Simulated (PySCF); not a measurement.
## How methods differ on the excitation energy of At

At [Xe] 4f14 5d10 6s2 6p5 (2P) → At [Xe] 4f14 5d10 6s1 6p6 (2S), as a difference of total energies. Computed with PySCF 2.14 in ANO-RCC-VTZP (8s7p5d3f2g, 93 functions), with scalar relativity by spin-free X2C-1e. Correlated levels: valence: [Xe] 4f14 5d10 frozen. The calculations carry no spin-orbit coupling.

```
           method  excitation energy (eV)
              UHF                  14.708
    MP2 (valence)                  13.085
SCS-MP2 (valence)                  12.878
   CCSD (valence)                  11.633
CCSD(T) (valence)                  10.867
```

Q: How much does correlation contribute at CCSD(T) (valence)?

A: 10.867 − (14.708) = -3.841 eV, measured against UHF.

A first-order spin-orbit estimate (lowest level to lowest level, LS coupling) adds 0.841 eV.

The upper state lies above the first ionisation limit, where it may autoionise and the basis confines it.

The coupled-cluster amplitudes are large for the upper state (T1 above 0.03 or a double amplitude above 0.15), so a single reference is strained.
